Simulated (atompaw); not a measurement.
# How hard is this Ra (Z = 88) PAW (atompaw) potential?

```
Element                 : Ra
Generator               : atompaw 4.2.0.5
Type                    : PAW
Functional              : PBE
Relativity              : non-relativistic
Frozen core             : [Xe] 4f14 5d10
Valence charge          : 10
Reference configuration : 6s2 6p6 6d0 7s1.5 7p0 (charge +0.5)
Partial waves           : 6s (bound): rc 3.00 bohr; 7s (bound): rc 3.00 bohr; 6p (bound): rc 2.55 bohr; 7p (bound, empty): rc 3.00 bohr; 6d (bound, empty): rc 3.00 bohr; 6d channel at 0.25 Ry: rc 3.00 bohr
Local potential         : ultrasoft scheme with l = 3 at 0 Ry, radius 2.50 bohr
Core correction         : smooth core density matched at 2.85 bohr
Augmentation charge     : besselshape compensation charge, radius 2.20 bohr; PAW radius 3.00 bohr; waves and projectors: custom polynom2 7 10 vanderbiltortho
```

The pseudo-atom Hamiltonian at the reference potential is diagonalised in spherical Bessel functions j_l(qr) that vanish at 20 bohr, with q² up to the cutoff. All-electron valence levels (Ry): 6s -2.2746, 7s -0.3621, 6p -1.4440, 7p -0.2223, 6d -0.3589.

Problem. How do the lowest levels (Ry) of each channel move with the cutoff, and are there ghosts?

Solution.

```json
{"cutoff (Ry)": "8", "s #1": "-2.2719", "s #2": "-0.3616", "s #3": "-0.0837", "p #1": "-1.4253", "p #2": "-0.5744", "p #3": "-0.2198", "p #4": "-0.0364", "d #1": "-0.3549", "d #2": "-0.0600", "f #1": "-0.0104", "Σ f·Δε (mRy)": "118.2"}
{"cutoff (Ry)": "10", "s #1": "-2.2720", "s #2": "-0.3618", "s #3": "-0.0837", "p #1": "-1.4418", "p #2": "-0.8841", "p #3": "-0.2214", "p #4": "-0.0371", "d #1": "-0.3560", "d #2": "-0.0601", "f #1": "-0.0104", "Σ f·Δε (mRy)": "18.6"}
{"cutoff (Ry)": "15", "s #1": "-2.2741", "s #2": "-1.0767", "s #3": "-0.3617", "p #1": "-1.4450", "p #2": "-1.2281", "p #3": "-0.2219", "p #4": "-0.0373", "d #1": "-1.7952", "d #2": "-0.3567", "f #1": "-0.0104", "Σ f·Δε (mRy)": "7.4"}
{"cutoff (Ry)": "18", "s #1": "-3.8102", "s #2": "-2.2732", "s #3": "-0.3618", "p #1": "-1.4452", "p #2": "-1.2312", "p #3": "-0.2221", "p #4": "-0.0374", "d #1": "-2.1351", "d #2": "-0.3581", "f #1": "-0.0104", "Σ f·Δε (mRy)": "10.3"}
{"cutoff (Ry)": "25", "s #1": "-7.9671", "s #2": "-2.2744", "s #3": "-0.3620", "p #1": "-1.5766", "p #2": "-1.4429", "p #3": "-0.2222", "p #4": "-0.0374", "d #1": "-2.5638", "d #2": "-0.3587", "f #1": "-0.0106", "Σ f·Δε (mRy)": "7.2"}
{"cutoff (Ry)": "30", "s #1": "-10.5061", "s #2": "-2.2745", "s #3": "-0.3620", "p #1": "-2.2419", "p #2": "-1.4433", "p #3": "-0.2223", "p #4": "-0.0374", "d #1": "-3.1750", "d #2": "-0.3587", "f #1": "-0.0106", "Σ f·Δε (mRy)": "4.4"}
{"cutoff (Ry)": "35", "s #1": "-12.3268", "s #2": "-2.2746", "s #3": "-0.3620", "p #1": "-3.1007", "p #2": "-1.4435", "p #3": "-0.2434", "p #4": "-0.2217", "d #1": "-3.8204", "d #2": "-0.3589", "f #1": "-0.0107", "Σ f·Δε (mRy)": "3.3"}
{"cutoff (Ry)": "45", "s #1": "-14.1928", "s #2": "-2.2746", "s #3": "-0.3620", "p #1": "-4.5345", "p #2": "-1.4437", "p #3": "-1.0598", "p #4": "-0.2223", "d #1": "-4.2815", "d #2": "-0.3589", "f #1": "-0.0111", "Σ f·Δε (mRy)": "1.7"}
{"cutoff (Ry)": "50", "s #1": "-14.8233", "s #2": "-2.2746", "s #3": "-0.3620", "p #1": "-5.1845", "p #2": "-1.4438", "p #3": "-1.1396", "p #4": "-0.2223", "d #1": "-4.3747", "d #2": "-0.3589", "f #1": "-0.0114", "Σ f·Δε (mRy)": "1.5"}
{"cutoff (Ry)": "60", "s #1": "-15.2736", "s #2": "-2.2746", "s #3": "-0.3620", "p #1": "-6.2672", "p #2": "-1.4439", "p #3": "-1.1900", "p #4": "-0.2223", "d #1": "-4.5219", "d #2": "-0.3589", "f #1": "-0.0132", "Σ f·Δε (mRy)": "0.6"}
{"cutoff (Ry)": "70", "s #1": "-15.4578", "s #2": "-2.2746", "s #3": "-0.3620", "p #1": "-6.7128", "p #2": "-1.4439", "p #3": "-1.2186", "p #4": "-0.2223", "d #1": "-4.6566", "d #2": "-0.3589", "f #1": "-0.0226", "Σ f·Δε (mRy)": "0.4"}
{"cutoff (Ry)": "400", "s #1": "-15.5692", "s #2": "-2.2746", "s #3": "-0.3620", "p #1": "-6.9270", "p #2": "-1.4440", "p #3": "-1.2503", "p #4": "-0.2223", "d #1": "-4.7098", "d #2": "-0.3589", "f #1": "-0.0650", "Σ f·Δε (mRy)": "0.0"}
```

Result: ghost states, extra bound levels that the all-electron valence spectrum of the same l lacks: s at -211.8 eV, p at -94.2 eV, d at -64.1 eV, p at -17.0 eV (a true bound ghost makes a file unfit for plane-wave use); 10 mRy is reached at 21 Ry and 1 mRy at 55 Ry.

Timing: the atompaw run behind this took 1.6 s (wall time) on one thread (processor not recorded).
